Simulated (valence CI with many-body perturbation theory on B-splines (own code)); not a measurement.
Values are calculated unless marked as measured or tabulated.
# A CI+MBPT run for Og95+

Level of theory: configuration interaction combined with many-body perturbation theory (CI+MBPT): five valence electrons over a frozen Dirac-Fock core [Ar], a basis of 7 s, 7 p, 8 d, 6 f, 4 g, 1 h functions for each j, with the one-electron correlation potential Σ1 (screened to all orders), the two-electron term Σ2, the three-electron term Σ3, Breit, model QED; selected single and double excitations, second order for the rest (own B-spline code, finite nucleus).

Command, and the settings that its task file holds:

```sh
python run_cv.py task.json out
```

```
atom Og  Z=118  mass_number=295  rms_radius_fm=6.1352
core [Ar]
valence 3d5
avg = 1
basis = M
breit = 1
cap = 40000
capref = 1200
cscale = 1
de = 0.0
dress = 0
eps = 2e-08
h = 0.27
hh = 1
l2 = 3
lcore = 6
maxit = 60
n2 = 5
natural = 1
nlev = 45
nno = [4, 4, 5, 4, 3, 1]
nroot = 26
nsp = [3, 3, 3, 2, 1, 0]
pt2 = 1
qed = 1
rpa = 1
s1 = 1
s2 = 1
s3 = 1
screen = 1
tol = 2e-05
```

(1) Roughly how long does this run take on one core of Arm Neoverse V2, and how much memory?

Log. The first blocks belong to the next ion, which gives the ionisation energy. Fields: 2J, parity (1 odd), roots, reference size, generating configurations, candidates as configurations/state functions, variational space P, stored matrix elements, Davidson steps; e2 is the range of second-order energies in hartree. The first line gives the box (bohr), its intervals, the orbitals and the steps of their self-consistent field. Window is the range of levels sought, series limit the energy at which the first omitted orbital would enter, core excitation an estimate of the first excitation out of the core, left out the lowest levels not solved, and shifts from estimates the range by which levels moved from their first estimate, all in cm⁻¹.

```
rmax 1.2 intervals 53 orbitals 59 references ['3d5', '3d4 4s', '3d4 4p'] scf 3 t 0.7
2J=0 par=0 roots 2 ref 17 generators 2 cand 2409/4463 P 1584/2908 nnz 1.7e+06 it 4
2J=0 par=0 roots 2 ref 17 generators 3 cand 838/1572 P 1945/3648 nnz 2.7e+06 it 3
   second order: generators 4 cand 477/832 e2 -0.00001 -0.00000
reference levels 902, estimated 9, window 3850705 1/cm; series limit 91586536, core excitation 4813381
2J=5 par=0 roots 2 ref 81 generators 3 cand 3219/42535 P 768/7982 nnz 1.7e+07 it 4
2J=5 par=0 roots 2 ref 81 generators 4 cand 2703/37110 P 1847/23229 nnz 1.2e+08 it 5
   second order: generators 5 cand 3306/66829 e2 -0.00018 -0.00005
left out: unestimated 5617507, estimated 5028203, shifts from estimates 0 to 0
operators 1.0
```

The Davidson iterations converged.

No measured spectrum was set against this ion. As an estimate, large intervals hold to a few tenths of a per cent, small ones and those within an open d or f shell to about a per cent. The list stops below the first excitations out of the core. Only levels of the ground parity were solved; by the run's estimate the other parity begins above the list, which can be wrong where configurations are misplaced. The start configuration was taken from a lighter ion of the sequence.

```yaml
Valence_energy: -2971.994 hartree
Ionisation_energy: 15150 eV
Reference_configurations_for_the_orbitals: 3d5, 3d4 4s, 3d4 4p
Radial_orbitals: 59
Box_radius: 1.194 bohr
Largest_variational_space: 23229
Lowest_levels: (3d3/2^4 3d5/2) J=5/2 0.0 cm⁻¹
```

Levels are named by their leading jj configuration (3d3/2^4 stands for four electrons in 3d with j = 3/2), which in mixed levels can hold well under half, so a name can repeat and another be missing.

Results:

(1) 22 s on 1 thread of Arm Neoverse V2 (shared host), peak memory 1.1 GiB.
